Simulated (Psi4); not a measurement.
Input for Psi4 (TeCl4 with one Te–Cl bond stretched to twice its length, run as a spin-restricted closed-shell singlet; no broken-symmetry solution was tried):
```
memory 2 GB

molecule {
0 1
  Te   -0.00534842    0.01223355    0.48327654
  Cl    1.16596908   -1.49075955   -0.82644836
  Cl    1.90421897    1.50336856    0.12041395
  Cl   -2.28779240    2.88054357   -2.33605958
  Cl   -1.90725777   -1.49641785    0.15416827
}

set basis def2-sv(p)

energy('b3lyp')
print_variables()
```

Task: Predict the dipole moment from B3LYP/def2-SV(P) (Psi4).

Result: 5.31 D

Task: What is the computed number of basis functions (B3LYP/def2-SV(P))?

Result: 98

Task: What nuclear repulsion energy does B3LYP/def2-SV(P) give?

Result: 529.7308 Eh

Task: What total energy does B3LYP/def2-SV(P) give?

Result: -2108.3040 Eh
